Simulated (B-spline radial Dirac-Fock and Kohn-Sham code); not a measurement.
# Scattering functions of Pu⁵⁷⁺

System: Pu⁵⁷⁺ in the configuration [Kr] 4d1.

Level of theory: relativistic Hartree-Fock (Dirac-Fock) wave functions, averaged over the configuration; an atomic code on a B-spline grid. f₀ is the Fourier transform of the spherical electron density, S the Waller-Hartree incoherent function, and s = sin θ/λ.

```tsv
s (Å⁻¹)	f₀	S
0	37.000	0.000
0.05	36.976	0.023
0.1	36.905	0.092
0.15	36.787	0.205
0.2	36.623	0.362
0.25	36.414	0.561
0.3	36.161	0.799
0.35	35.867	1.073
0.4	35.532	1.381
0.45	35.160	1.719
0.5	34.752	2.084
0.6	33.841	2.880
0.7	32.821	3.743
0.8	31.715	4.647
0.9	30.547	5.572
1	29.340	6.501
1.1	28.115	7.421
1.2	26.894	8.324
1.4	24.524	10.061
1.6	22.332	11.692
1.8	20.371	13.206
2	18.654	14.597
2.5	15.278	17.533
3	12.757	19.857
3.5	10.686	21.829
4	8.950	23.579
5	6.537	26.504
6	5.305	28.730
```

f₀ starts at the number of electrons, 37, and has fallen to half at s ≈ 2.02 Å⁻¹. The sum of ⟨r²⟩ over the electrons is 1.291 bohr².

Values without a named source are computed, but for edge energies of neutral atoms, which are taken from tables.
